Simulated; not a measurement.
Values are calculated unless marked as measured or tabulated.
Fe III, 24 electrons, occupied as [Ne] 3s2 3p(1/2: 1, 3/2: 4) 3d(3/2: 4, 5/2: 3) (not the ground configuration). Code: a radial shooting solver on a logarithmic mesh with Libxc functionals. Model: Dirac Kohn-Sham, PBE, spin-unpolarised, spherical densities, finite nucleus; Fermi nuclear charge, rms radius 3.7377 fm.

X-ray form factor f0, the Fourier transform of the density (f0(0) = 24):

sin(theta)/lambda (1/angstrom)  f0 (electrons)
0.05                                    23.698
0.1                                     22.842
0.15                                    21.565
0.2                                     20.032
0.25                                    18.395
0.3                                     16.770
0.4                                     13.832
0.5                                     11.499
0.6                                      9.774
0.8                                      7.680
1                                        6.553
1.25                                     5.568
1.5                                      4.681
2                                        3.162

The calculation behind this needed 0.06 s on one thread (processor not recorded).
